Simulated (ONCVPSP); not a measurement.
## Configuration tests for Ra (Z = 88) (ONCV)

* Element: Ra
* Generator: ONCVPSP 4.0.1
* Type: optimised norm-conserving Vanderbilt (ONCV)
* Functional: LDA (Perdew-Wang 92)
* Relativity: fully relativistic
* Frozen core: [Xe] 4f14 5d10
* Valence charge: 10
* Reference configuration: 6s2 6p6 7s2
* Partial waves: 6s+7s: rc 2.80 bohr, ncon 4, nbas 7, qcut 4.2 1/bohr, 3 projectors, debl 3.7 Ha; 6p: rc 3.00 bohr, ncon 4, nbas 7, qcut 5.5 1/bohr, 2 projectors, debl 2.9 Ha; d scattering state at 0.11 Ha: rc 2.30 bohr, ncon 3, nbas 8, qcut 4.5 1/bohr, 2 projectors, debl 1.3 Ha; f scattering state at 0.31 Ha: rc 2.25 bohr, ncon 5, nbas 8, qcut 5.5 1/bohr, 2 projectors, debl 2.7 Ha
* Local potential: polynomial inside 1.95 bohr (lpopt 3, dvloc0 0 Ha)
* Core correction: Teter function, fcfact 3, rcfact 1.25

Open shells are filled in proportion to 2j + 1.

In the d channel the program set the typed energies aside and used 0.050, 1.350 Ha (j = l + 1/2; the other j can differ).

Energies are relative to the spin-unpolarised reference configuration 6s2 6p6 7s2; without spin polarisation the order of configurations can differ from experiment.

| valence configuration | charge | ΔE all-electron (eV) | error AE − PS (meV) |
| --- | --- | --- | --- |
| 6s2 6p6 7s1 | +1 | 5.635 | -0.3 |
| 6s2 6p6 7s1.5 | +0.5 | 2.251 | 0.0 |

(1) What are ΔE and the potential's error for 6s2 6p6 7s0?

(2) What are ΔE and the potential's error for 6s2 6p6 6d1 7s1?

## Answers

(1) ΔE = 15.971 eV all-electron; the error (AE − PS) is -2.8 meV.

(2) ΔE = 2.006 eV all-electron; the error (AE − PS) is -2.7 meV.

Run time: the ONCVPSP run behind this needed 8.4 s on one thread (processor not recorded).
